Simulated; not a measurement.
C2H4FGa. The species carries charge 0 and has multiplicity 1. The bonds changed during the relaxation, so this is another structure than the one it started from.

Z-matrix (Å, degrees):
```
C
C 1 1.330
F 1 1.336 2 121.4
H 1 1.083 2 125.9 3 -174.8
H 2 1.082 1 119.4 3 176.8
H 2 1.081 1 122.0 3 -1.0
H 6 2.610 2 79.3 1 -103.8
Ga 7 1.679 6 94.9 2 43.4
```

Task: What are the harmonic wavenumbers in cm⁻¹ at PBE0-D4/def2-TZVP (finite differences of forces, unscaled)? (An estimate is asked.)

Result: Computed: 81, 145, 206, 264, 474, 509, 726, 888, 937, 942, 1183, 1324, 1407, 1579, 1674, 3192, 3226, 3292.

Task: Is this a minimum?

Result: Yes, all 18 modes are real.

Task: Give the ideal-gas thermochemistry at 298.15 K and 1 bar (rigid rotor, harmonic oscillator; point group C1, symmetry number 1).

Result: Zero-point energy 131.9 kJ/mol; H(298) − E = 150.2 kJ/mol; entropy 331.3 J/(mol·K), of which translation 168.2, rotation 111.0, vibration 52.0; G(298) − E = 51.4 kJ/mol. Modes under 100 cm⁻¹ are hindered rotations or soft bends, so the harmonic entropy is rough.

Task: And at 400, 500, 600, 800 and 1000 K?

Result: 
```
T (K)  H − E (kJ/mol)  S (J/mol/K)  G − E (kJ/mol)
  400           159.7        358.7            16.2
  500           170.4        382.5           -20.8
  600           182.1        403.9           -60.2
  800           208.0        441.0          -144.8
 1000           236.3        472.5          -236.2
```

Wall-clock times of runs on this molecule (8 atoms): PBE0-D4/def2-TZVP relaxation, 31 s; PBE0-D4/def2-TZVP vibrational analysis, 1.8 min. They ran on 2 threads of AMD EPYC 7B13. The hosts were shared with other jobs. The program was a development build.
